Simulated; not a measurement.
Redistribution: C3H7I + CHF2I → C2H4I2 + C2H4F2

Species: C3H7I (1-iodopropane) `CCCI`, singlet; CHF2I (difluoroiodomethane) `FC(F)I`, singlet; C2H4I2 (1,2-diiodoethane) `ICCI`, singlet; C2H4F2 (1,1-difluoroethane) `CC(F)F`, singlet. The partners trade CH3 for I; both sit on C, so the bond types are kept.

Shapes, held fixed at every level: PBE0-D4/def2-TZVP. Flexible molecules stand in one conformer, not always the lowest. Programs: an electronic-structure code. Electronic energies: no zero-point or thermal term.

```json
{"level": "HF/def2-TZVPP", "kind": "Hartree–Fock", "ΔE (kJ/mol)": "-59.2", "less CCSD(T)/def2-TZVPP": "-10.2"}
{"level": "r2SCAN-D4/def2-TZVPP", "kind": "meta-GGA", "ΔE (kJ/mol)": "-41.3", "less CCSD(T)/def2-TZVPP": "+7.7"}
{"level": "PBE0-D4/def2-TZVPP", "kind": "global hybrid", "ΔE (kJ/mol)": "-42.6", "less CCSD(T)/def2-TZVPP": "+6.4"}
{"level": "wB97M-V/def2-TZVPP", "kind": "range-separated hybrid", "ΔE (kJ/mol)": "-43.4", "less CCSD(T)/def2-TZVPP": "+5.6"}
{"level": "B2PLYP/def2-TZVPP", "kind": "double hybrid", "ΔE (kJ/mol)": "-48.0", "less CCSD(T)/def2-TZVPP": "+1.0"}
{"level": "MP2/def2-TZVPP", "kind": "perturbation theory", "ΔE (kJ/mol)": "-51.5", "less CCSD(T)/def2-TZVPP": "-2.5"}
{"level": "CCSD/def2-TZVPP", "kind": "coupled cluster or CI", "ΔE (kJ/mol)": "-50.5", "less CCSD(T)/def2-TZVPP": "-1.5"}
{"level": "CCSD(T)/def2-TZVPP", "kind": "coupled cluster or CI", "ΔE (kJ/mol)": "-49.0", "less CCSD(T)/def2-TZVPP": "0.0"}
```

The highest level, CCSD(T)/def2-TZVPP, gives ΔE = -49.0 kJ/mol; the levels span -59.2 to -41.3. The column of differences is taken from that level and isn't an error. No measured value is set beside it here. For atoms past krypton def2 sets carry core potentials with scalar relativity. Outer-core shells of I are correlated, in sets that cover them unevenly.

Time and hardware: 24 timed runs behind this (inputs of 5 to 11 atoms) needed 1.7 s to 3 min of wall time each (median 5.5 s), on 1 to 4 threads of various Arm Neoverse and Intel Xeon processors (where recorded). For example: PBE0-D4/def2-TZVPP single point (4 runs), 1.7 to 2.9 s each on 2 to 4 threads; CCSD(T)/def2-TZVPP single point (4 runs), 21 s to 3 min each on 2 to 4 threads. This isn't a like-for-like benchmark. Some hosts were shared, so the times are rough. The program was a development build.
